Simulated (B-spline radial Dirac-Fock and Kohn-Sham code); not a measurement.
Calculated with a B-spline atomic structure program, using ΔSCF Dirac-Fock with Breit, self-energy and vacuum polarisation, finite nucleus, configuration average. Free atoms and ions in their tabulated ground configurations, energies from the vacuum level.

Q: Order these levels by binding energy, lowest first.
A. Dy²⁺ 5s
B. Os⁴⁺ 5p1/2
C. Gd³⁺ 5s
D. Mo⁴⁺ 4p3/2
E. Bk⁵⁺ 6p3/2
F. Nd⁺ 4d5/2

A: A (71.80 eV), E (81.02 eV), C (84.44 eV), D (92.19 eV), B (114.3 eV), F (131.0 eV).
